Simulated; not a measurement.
`CC(F)([SiH3])Cl` + H₂ → `CC([SiH3])Cl` + H–F at 600 K and 1 bar (hydrogenolysis of a C–F bond).

Calculated with an electronic-structure code (gas phase, PBE0-D4/def2-TZVP geometries, no zero-point term in ΔE). CCSD(T)/CBS adds triple-zeta CCSD(T) − MP2 to the extrapolated MP2 energy (def2 sets, frozen cores). This one scheme is used for every species.

| species | CCSD(T)/CBS energy (Eh) | H − E (kJ/mol) | S (J/(mol·K)) |
| --- | --- | --- | --- |
| `CC(F)([SiH3])Cl` | -928.35296 | 255.1 | 440.5 |
| H₂ | -1.17544 | 43.9 | 150.8 |
| `CC([SiH3])Cl` | -829.17173 | 271.2 | 414.8 |
| H–F | -100.39570 | 42.3 | 194.0 |

H − E and S are ideal-gas, rigid-rotor, harmonic terms from PBE0-D4/def2-TZVP, for one conformer and one mirror image of each species. For small species the MP2-based limit differs from directly extrapolated CCSD(T) by up to some mEh (0.8 for H₂); such offsets cancel only in part. 1 Eh = 2625.50 kJ/mol, R = 8.31446 J/(mol·K).

By hand: ΔE, ΔH, ΔS and ΔG.

ΔE = (-829.17173) + (-100.39570) − (-928.35296) − (-1.17544) = -0.03903 Eh = -102.5 kJ/mol. Δ(H − E) = 271.2 + 42.3 − 255.1 − 43.9 = 14.5, so ΔH = -88.0 kJ/mol. ΔS = 414.8 + 194.0 − 440.5 − 150.8 = 17.5 J/(mol·K). ΔG = -88.0 − 600 × (17.5)/1000 = -98.5 kJ/mol.

By hand: the equilibrium constant, and the temperature at which ΔG would vanish if ΔH and ΔS stayed fixed.

log₁₀ K = −ΔG/(RT ln 10) = 8.6. ΔH and −TΔS have one sign here, so there is no such temperature.

ΔH outweighs TΔS. A doubt of 5 kJ/mol in ΔE shifts log₁₀ K by 0.4 here. Other conformers and mirror images would add mixing entropy, several J/(mol·K) or more a flexible species. These are equilibria of isolated gas molecules and say nothing of rates. Largest T1 diagnostic: 0.011 (customary marks: 0.02 for closed shells, 0.045 for open ones).

Wall times of runs on species here (2 to 11 atoms): PBE0-D4/def2-TZVP relaxation (4 runs), 0.15 to 29 s each; PBE0-D4/def2-TZVP vibrational analysis (4 runs), 0.15 s to 2.9 min each. They ran on 2 to 4 threads of Arm Neoverse V1 or Arm Neoverse V2 (where recorded). Some hosts were shared, so the times are rough. The program was a development build.
